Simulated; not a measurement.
Results of a calculation; reference values are marked as such.
All-electron atom: Pd3+ in [Kr] 4d6.75 5d0.25 (fractional occupations, a model configuration). Level of theory: scalar-relativistic Kohn-Sham, PBE, spin-polarised, spherical densities, point nucleus; open shells are filled with parallel spins first (spin-orbit coupling, left out, can overturn this in heavy ions) (a radial shooting solver on a logarithmic mesh with Libxc functionals).

Radial electron density D(r) = 4 pi r^2 rho(r):

| r (bohr) | D(r) (e/bohr) | spin D(r) |
|---|---|---|
| 0.001973 | 3.791 | -0.0000818 |
| 0.002653 | 6.218 | -0.000134 |
| 0.003567 | 9.982 | -0.000214 |
| 0.004795 | 15.57 | -0.000332 |
| 0.006447 | 23.35 | -0.000496 |
| 0.008668 | 33.27 | -0.000701 |
| 0.01165 | 44.25 | -0.000929 |
| 0.01567 | 53.83 | -0.00114 |
| 0.02106 | 58.63 | -0.00128 |
| 0.02832 | 56.76 | -0.00125 |
| 0.03808 | 51.49 | -0.000241 |
| 0.05119 | 51.65 | 0.00595 |
| 0.06883 | 62.46 | 0.0325 |
| 0.09254 | 73.55 | 0.116 |
| 0.1244 | 67.69 | 0.306 |
| 0.1673 | 51.62 | 0.590 |
| 0.2249 | 51.37 | 0.762 |
| 0.3024 | 58.87 | 0.515 |
| 0.4065 | 43.56 | 0.0341 |
| 0.5465 | 20.37 | 0.287 |
| 0.7348 | 15.86 | 1.73 |
| 0.9879 | 16.33 | 2.95 |
| 1.328 | 9.760 | 2.50 |
| 1.786 | 3.369 | 1.16 |
| 2.401 | 0.7479 | 0.327 |
| 3.228 | 0.1636 | 0.116 |
| 4.34 | 0.06990 | 0.0677 |
| 5.835 | 0.02102 | 0.0210 |
| 7.845 | 0.002027 | 0.00203 |

D(r) has 4 maxima, at r = 0.0225, 0.0987, 0.298, 0.883 bohr, and minima at 0.0443, 0.193, 0.678 bohr, inside which lie 2.01, 11.11, 29.05 electrons.

Run time: the run behind this needed 0.28 s on one thread (processor not recorded).
